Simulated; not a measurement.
Reactions of C2H9AlBN (`B[NH][Al]([CH3])[CH3]`).

Gas-phase electronic energies from the program, PBE0-D4/def2-TZVP geometries. CCSD(T)/CBS is the MP2 limit (def2-TZVPP, def2-QZVPP) plus CCSD(T) − MP2 in def2-TZVPP, frozen cores. This one scheme is used for every species. For Se outer-core shells are correlated without core-valence functions, which leaves a few kJ/mol of doubt a bond. Scalar relativity is left out up to krypton. Each species was taken in one conformer, which may not be the lowest. Close contacts that the SMILES don't draw, and that count in the energies: Al···N 2.27 Å in `BNC[CH2][AlH2]`; Cl···Al 2.55 Å in `[CH3][Al]([CH3])[O]BCl`; S···Al 2.52 Å in `[CH3][Al]([CH3])[CH2]S`.

(1) Order these by ΔE at CCSD(T)/CBS, lowest first. (Estimate.)
A. `B[NH][Al]([CH3])[CH3]` + NH₃ → `[CH3][Al]([CH3])[NH2]` + `BN`
B. `B[NH][Al]([CH3])[CH3]` + `CC(C)S` → `CC(C)[S][Al]([CH3])[CH3]` + `BN`
C. `B[NH][Al]([CH3])[CH3]` + `CCOBCl` → `[CH3][Al]([CH3])[O]BCl` + `BNCC`
D. `B[NH][Al]([CH3])[CH3]` + `O=C[SeH]` → `B[Se]C=O` + `[CH3][Al]([CH3])[NH2]`
E. `B[NH][Al]([CH3])[CH3]` → `BNC[CH2][AlH2]`
F. `B[NH][Al]([CH3])[CH3]` + `C=C(C)CS` → `[CH3][Al]([CH3])[CH2]S` + `BNC(=C)C`
G. `B[NH][Al]([CH3])[CH3]` + `O=C/C=C\O` → `[CH3][Al-]1([CH3])[O]C=CC=[O+]1` + `BN`
H. `B[NH][Al]([CH3])[CH3]` + `N#CO` → `BOC#N` + `[CH3][Al]([CH3])[NH2]`

Largest T1 diagnostic: 0.018, for `O=C/C=C\O`.

Answers

(1) G (-173.4 kJ/mol), C (-98.7 kJ/mol), B (-33.8 kJ/mol), A (-11.7 kJ/mol), H (+5.7 kJ/mol), D (+36.2 kJ/mol), F (+81.8 kJ/mol), E (+189.5 kJ/mol).

Wall times of runs on species here (4 to 20 atoms): PBE0-D4/def2-TZVPP single point (19 runs), 0.46 to 4.2 s each on 2 to 4 threads, plus one NVIDIA H100 GPU for 3 of the runs; PBE0-D4/def2-TZVP vibrational analysis (12 runs), 7.5 s to 3.8 min each on 2 to 4 threads. They ran on various AMD EPYC, Arm Neoverse and Intel Xeon processors (where recorded). Some hosts and some GPUs were shared with other jobs. The program was a development build.
